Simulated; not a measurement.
All-electron atom: W51+ in [Ar] 3d5. Calculated with a radial shooting solver on a logarithmic mesh with Libxc functionals: scalar-relativistic Kohn-Sham, PBE, spin-polarised, spherical densities, finite nucleus; open shells are filled with parallel spins first (spin-orbit coupling, left out, can overturn this in heavy ions); Fermi nuclear charge, rms radius 5.3658 fm.

Normalised radial functions P(r) = r R(r), r in bohr:

r          3d up
0.001999  0.0003
0.002481  0.0005
0.003104  0.0009
0.003852  0.0016
0.004781  0.0028
0.005934  0.0050
0.007364  0.0089
0.00914   0.0158
0.01134   0.0278
0.01408   0.0486
0.01747   0.0837
0.02169   0.1418
0.02691   0.2352
0.0334    0.3800
0.04179   0.6038
0.05186   0.9053
0.06437   1.2913
0.07989   1.7332
0.09915   2.1602
0.1231    2.4602
0.1527    2.5099
0.1895    2.2380
0.2352    1.6921
0.292     1.0445
0.3624    0.5020
0.4497    0.1768
0.5582    0.0422

3d up: eigenvalue -4692.8 eV, 0 radial nodes, <r> = 0.170 bohr, 90 % of the charge inside 0.260 bohr.

The calculation behind this took 0.1 s of wall time on one thread (processor not recorded).
